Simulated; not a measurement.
The numbers below are computed, except where a source is named.
Ag I, 47 electrons, occupied as [Kr] 4d10 5s1 (the NIST ground configuration). Code: a radial shooting solver on a logarithmic mesh with Libxc functionals. Model: non-relativistic Kohn-Sham, r2SCAN, spin-polarised, spherical densities, point nucleus; open shells are filled with parallel spins first (spin-orbit coupling, left out, can overturn this in heavy ions); meta-GGA in the generalised Kohn-Sham scheme; relativity is left out, which matters for an element this heavy.

Unscreened Slater integrals over Kohn-Sham orbitals (cm^-1). They are taken over the spin-up orbitals.

integral    value
F0(5s,5s)   60037
F0(5s,4d)   75323
G2(5s,4d)   10654
F0(5s,4p)   77617
G1(5s,4p)  3471.8
F0(5s,4s)   77982
G0(5s,4s)  2319.6
F0(4d,4d)  143480
F2(4d,4d)   69682
F4(4d,4d)   45028
F0(4d,4p)  164010
F2(4d,4p)   79559
G1(4d,4p)   99977
G3(4d,4p)   60807
F0(4d,4s)  168280
G2(4d,4s)   74088
F0(4p,4p)  194160
F2(4p,4p)  101830
F0(4p,4s)  200990
G1(4p,4s)  137190
F0(4s,4s)  208640

Cost: the run behind this took 0.23 s on one thread (processor not recorded).
